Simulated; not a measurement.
Calculated with an electronic-structure code (gas phase, PBE0-D4/def2-TZVP geometries, no zero-point term in ΔE). CBS: MP2 limit from def2 TZ/QZ plus the TZ coupled-cluster correction, frozen cores. This one scheme is used for every species. DFT in def2-TZVPP. B3LYP here is the variant with VWN-RPA as its local correlation; programs differ in this. HSE06 is defined as in plane-wave codes. For Ge outer-core shells are correlated without core-valence functions, which leaves a few kJ/mol of doubt a bond. Scalar relativity is left out up to krypton. One conformer a species, not always the lowest.

`[NH2][GeH]1[CH2][O]1` + H₂O → `[OH][GeH]1[CH2][O]1` + NH₃  (formal hydrolysis of a Ge–N bond)

`[NH2][GeH]1[CH2][O]1`:

```xyz
9

N     0.779    1.590    0.183
Ge   -0.321    0.189    0.526
C    -0.645   -1.175   -0.734
O     0.337   -1.501    0.271
H     1.329    1.907    0.968
H     1.375    1.475   -0.625
H    -1.050    0.367    1.850
H    -0.248   -1.081   -1.746
H    -1.557   -1.771   -0.694
```

H₂O:

```xyz
3

O    -0.184   -0.127   -0.319
H    -0.484    0.540    0.303
H     0.669   -0.413    0.016
```

`[OH][GeH]1[CH2][O]1`:

```xyz
8

O     0.579    0.453    1.790
Ge   -0.400    0.366    0.324
C     0.042   -0.935   -0.961
O     0.567    0.384   -1.217
H     0.672    1.347    2.127
H    -1.561    1.355    0.323
H    -0.692   -1.288   -1.685
H     0.793   -1.682   -0.701
```

NH₃:

Z-matrix (Å, degrees):
```
N
H 1 1.013
H 1 1.013 2 107.1
H 1 1.013 2 107.1 3 -114.5
```

| level | ΔE (kJ/mol) | difference from CCSD(T)/CBS |
| --- | --- | --- |
| LDA (SPW92) | -12.4 | -1.6 |
| PBE-D4 | -15.4 | -4.6 |
| revPBE-D4 | -14.7 | -3.9 |
| B97M-V | -21.8 | -11.0 |
| B3LYP-D4 | -16.3 | -5.5 |
| r2SCANh-D4 | -16.5 | -5.7 |
| r2SCAN0-D4 | -14.6 | -3.8 |
| HSE06-D4 | -12.5 | -1.7 |
| BHLYP-D4 | -14.7 | -3.9 |
| CAM-B3LYP-D4 | -15.9 | -5.1 |
| ωB97X-V | -15.2 | -4.4 |
| ωB97M-V | -14.6 | -3.8 |
| B2PLYP | -17.1 | -6.3 |
| PBE-QIDH | -12.1 | -1.3 |
| PBE | -16.9 | -6.1 |
| revPBE | -18.1 | -7.3 |
| BLYP | -21.8 | -11.0 |
| r2SCAN | -18.3 | -7.5 |
| PBE0 | -13.8 | -3.0 |
| B3LYP | -18.7 | -7.9 |
| r2SCANh | -17.0 | -6.2 |
| r2SCAN0 | -15.1 | -4.3 |
| HSE06 | -13.8 | -3.0 |
| BHLYP | -16.8 | -6.0 |
| CAM-B3LYP | -17.3 | -6.5 |
| RPA@PBE/def2-TZVPP | -15.5 | -4.7 |
| HF/def2-SVP | -14.2 | -3.4 |
| MP2/def2-SVP | -16.3 | -5.5 |
| CCSD/def2-SVP | -16.5 | -5.7 |
| CCSD(T)/def2-SVP | -17.1 | -6.3 |
| MP2/def2-TZVPP | -12.2 | -1.4 |
| SCS-MP2/def2-TZVPP | -14.8 | -4.0 |
| CCSD/def2-TZVPP | -13.6 | -2.8 |
| CCSD(T)/def2-TZVPP | -13.8 | -3.0 |
| HF/def2-QZVPP | -17.5 | -6.7 |
| MP2/def2-QZVPP | -10.6 | 0.2 |
| SCS-MP2/def2-QZVPP | -13.2 | -2.4 |
| HF/CBS(def2) | -17.5 | -6.7 |
| MP2/CBS(def2) | -9.2 | 1.6 |
| CCSD/CBS(def2) | -10.5 | 0.3 |
| CCSD(T)/CBS | -10.8 | 0 |

Largest T1 diagnostic among the species: 0.014.

Leaving LDA and LC-ωPBE aside and taking each functional with its dispersion term where it has one, the values spread over 9.7 kJ/mol, from B97M-V to PBE-QIDH. LDA lies +4.5 kJ/mol from PBE without D4. From r2SCAN to r2SCAN0 (25 % exact exchange), in def2-TZVPP and without D4, ΔE moves by +3.3 kJ/mol. In def2-TZVPP, CCSD(T) changes the Hartree–Fock value by +3.3 kJ/mol (the triples alone add −0.2 kJ/mol) and MP2 changes it by +4.9 kJ/mol.

CCSD(T)/CBS has its own doubt, a few kJ/mol and more with outer-core shells, so smaller differences from it don't rank the levels.

Wall-clock times of runs on species here (3 to 9 atoms): revPBE-D4/def2-TZVPP single point (4 runs), 0.2 to 2.5 s each; CAM-B3LYP-D4/def2-TZVPP single point (4 runs), 0.25 to 4.2 s each; r2SCAN0-D4/def2-TZVPP single point (4 runs), 0.4 to 7 s each; wB97X-V/def2-TZVPP single point (4 runs), 0.5 to 9.5 s each; PBE0-D4/def2-TZVP relaxation (4 runs), 0.8 to 68 s each; CCSD(T)/def2-TZVPP single point (4 runs), 0.3 s to 2.3 min each. They ran on 2 to 4 threads of various AMD EPYC and Arm Neoverse processors (where recorded). Some hosts were shared with other jobs. The program was a development build.
